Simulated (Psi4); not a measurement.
C2H3O (SMILES C[C-]=O), charge -1, singlet, geometry from GFN2-xTB (a gas-phase anion, which may not be bound at this level).

Input for Psi4:
```
memory 2 GB

molecule mol {
-1 1
  O     1.202222    0.357989    0.020415
  C    -0.023925    0.670557   -0.012722
  C    -0.969557   -0.665232   -0.009621
  H    -0.422319   -1.620473    0.019993
  H    -1.637080   -0.621627    0.859365
  H    -1.597490   -0.653758   -0.908618
}

set basis def2-tzvp
set reference rhf

energy('dlpno-mp2')
print_variables()
```

Q: What does this run give for the nuclear repulsion energy, total energy, number of basis functions, MP2 correlation energy?

A: 
The nuclear repulsion energy comes out as 60.4173 Eh and the total energy is -152.9365 Eh. The number of basis functions is 111 and the MP2 correlation energy is -0.6200 Eh.

A gas-phase anion may not be bound at this level; its values then depend on the basis.
